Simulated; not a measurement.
The radon ion Rn7+, configuration [Xe] 4f14 5d10 6s1.

All-electron calculation, Dirac Kohn-Sham, PBE, spin-unpolarised, spherical densities, point nucleus. Program: a radial shooting solver on a logarithmic mesh with Libxc functionals.

Energy parts (hartree):
| part | energy |
|---|---|
| total | -23610.1087 |
| kinetic | 28029.0689 |
| electron-nucleus | -59950.9424 |
| Hartree | 8733.4001 |
| exchange-correlation | -421.6353 |

Orbitals (lengths in bohr, moments of r in powers of bohr):
orbital,occ.,eigenvalue (hartree),<r^2>
1s1/2,2,-3621.444,0.0003148
2s1/2,2,-661.4191,0.004692
2p1/2,2,-636.3168,0.003277
2p3/2,4,-535.1884,0.004452
3s1/2,2,-164.6077,0.03036
3p1/2,2,-153.2603,0.02747
3p3/2,4,-130.3857,0.03371
3d3/2,4,-112.0430,0.02553
3d5/2,6,-107.2562,0.02721
4s1/2,2,-41.67810,0.1435
4p1/2,2,-36.68305,0.1445
4p3/2,4,-30.93144,0.1741
4d3/2,4,-22.87082,0.1775
4d5/2,6,-21.79941,0.1874
4f5/2,6,-11.27856,0.1932
4f7/2,8,-11.01938,0.1987
5s1/2,2,-10.54950,0.6593
5p1/2,2,-8.73703,0.7344
5p3/2,4,-7.52406,0.8885
5d3/2,4,-4.90451,1.204
5d5/2,6,-4.73348,1.272
6s1/2,1,-3.61303,3.014

The highest occupied level is 6s1/2 at -98.316 eV. The density falls to 0.001 e/bohr^3 at r = 2.79 bohr. For comparison, the ionisation energy in NIST's Atomic Spectra Database is 102 eV (theoretical). In exact Kohn-Sham theory the highest level is minus the ionisation energy, but local and semilocal functionals leave it too shallow, through self-interaction and a potential that decays too fast; potentials with the right tail come closer. Summed over all electrons, <r^2> = 28.21 bohr^2, which gives a Langevin (diamagnetic) susceptibility term of -22.3 x 10^-6 cm^3/mol.

Beside tabulated values, note that spin-unpolarised runs miss the spin-polarisation part of the exchange energy of open shells.

The run behind this took 0.22 s of wall time on one thread (processor not recorded).
